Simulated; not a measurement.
Computed with an electronic-structure code on PBE0-D4/def2-TZVP structures; ΔE is electronic, products minus reactants. CBS: MP2 limit from def2 TZ/QZ plus the TZ coupled-cluster correction, frozen cores. This one scheme is used for every species. DFT in def2-TZVPP. B3LYP here is the variant with VWN-RPA as its local correlation; programs differ in this. For Ge outer-core shells are correlated without core-valence functions, which leaves a few kJ/mol of doubt a bond. Scalar relativity is left out up to krypton. Each species was taken in one conformer, which may not be the lowest.

Consider the formal exchange of groups at a C–C bond: `C#CC` + `[NH2][GeH3]` → `C#[C][GeH2][NH2]` + CH₄.

```json
{"species": "`C#CC`", "B3LYP energy (Eh)": "-116.70675"}
{"species": "`[NH2][GeH3]`", "B3LYP energy (Eh)": "-2134.83907"}
{"species": "`C#[C][GeH2][NH2]`", "B3LYP energy (Eh)": "-2211.02285"}
{"species": "CH₄", "B3LYP energy (Eh)": "-40.53912"}
```

(1) Work out ΔE.

(2) What do rigid-rotor, harmonic-oscillator terms from PBE0-D4/def2-TZVP frequencies (298.15 K, 1 bar) make of the CCSD(T)/CBS value? (An estimate is asked.)

Largest T1 diagnostic among the species: 0.012.

## Answers

(1) ΔE = (-2211.02285) + (-40.53912) − (-116.70675) − (-2134.83907) = -0.01615 Eh = -10.1 kcal/mol. CCSD(T)/CBS gives -12.5 kcal/mol.

(2) The calculation gave: ΔZPE = +0.6 kcal/mol, ΔH = -11.4 kcal/mol, ΔS = -9 J/(mol·K), ΔG = -10.7 kcal/mol.

In def2-TZVPP, CCSD(T) changes the Hartree–Fock value by −2.2 kcal/mol (the triples alone add −0.5 kcal/mol) and MP2 changes it by −2.9 kcal/mol. Leaving LDA and LC-ωPBE aside and taking each functional with its dispersion term where it has one, the values, not all of them listed here, spread over 2.0 kcal/mol, from B2PLYP to PBE-D4. LDA lies +2.2 kcal/mol from PBE without D4.

Wall times of runs on species here (5 to 9 atoms): PBE-D4/def2-TZVPP single point (4 runs), 0.3 to 2.6 s each; PBE0-D4/def2-TZVPP single point (4 runs), 0.25 to 3 s each; LC-wPBE/def2-TZVPP single point (2 runs), 0.75 to 2.7 s each; PBE0-D4/def2-TZVP relaxation (4 runs), 0.85 to 27 s each; CCSD(T)/def2-TZVPP single point (4 runs), 0.55 s to 1.9 min each; PBE0-D4/def2-TZVP vibrational analysis (4 runs), 1.7 s to 2.3 min each. They ran on 2 to 4 threads of Arm Neoverse V1 or Arm Neoverse V2 (where recorded). Some hosts were shared, and the program was a development build.
